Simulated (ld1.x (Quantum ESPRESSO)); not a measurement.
**Transferability test, TM potential for Ni (Z = 28)**

```
Element                 : Ni
Generator               : ld1.x (Quantum ESPRESSO) 7.5
Type                    : norm-conserving Troullier–Martins (Kleinman–Bylander form)
Functional              : PBEsol
Relativity              : fully relativistic
Frozen core             : [Ne]
Valence charge          : 18
Reference configuration : 3s2 3p6 3d8 4s2 4p0
Partial waves           : 3p (bound): rc 0.80 bohr; 3d (bound): rc 1.35 bohr; 3s (bound): rc 0.85 bohr
Local potential         : the s channel
Core correction         : a·sin(br)/r model core inside 0.65 bohr
```

Open shells are filled in proportion to 2j + 1 (rel_dist='average').

Occupied shells without a wave of their own: 4s. They enter only through the test configuration that unscreens the potential, and ld1.x also counts them in the model core charge.

Energies are relative to the spin-unpolarised reference configuration 3s2 3p6 3d8 4s2 4p0; without spin polarisation the order of configurations can differ from experiment.

ld1.x takes every shell without a wave as core, so the model core holds the 4s electrons as well and exchange and correlation see them twice. This cancels in the reference configuration, but the file is broken for other ones, and its errors say nothing about a proper core correction.

```
valence configuration  charge  ΔE all-electron (eV)  error AE − PS (meV)
  3s2 3p6 3d8 4s1 4p0      +1                 9.337                 -329
  3s2 3p6 3d8 4s0 4p0      +2                26.598                -1203
  3s2 3p6 3d7 4s0 4p0      +3                64.034                -1791
  3s1 3p6 3d8 4s2 4p0      +1               119.117                 -132
  3s2 3p6 3d7 4s2 4p1       0                10.577                  +14
  3s2 3p6 3d9 4s1 4p0       0                -1.609                 -112
3s2 3p6 3d8 4s1.5 4p0    +0.5                 3.728                 -109
```

Levels in the configuration 3s1 3p6 3d8 4s2 4p0:

```
   level  all-electron (eV)  pseudo (eV)
3s j=1/2           -128.124     -128.386
3p j=1/2            -89.923      -90.159
3p j=3/2            -87.659      -87.891
3d j=3/2            -25.187      -25.322
3d j=5/2            -24.919      -25.053
4s j=1/2            -15.124      -15.492
```

A Bessel basis up to 400 Ry misses an occupied level by 0.14 Ry, so cutoffs and ghosts were not judged.

Time and hardware: the run behind this needed 2.1 s of wall time on one thread (processor not recorded).
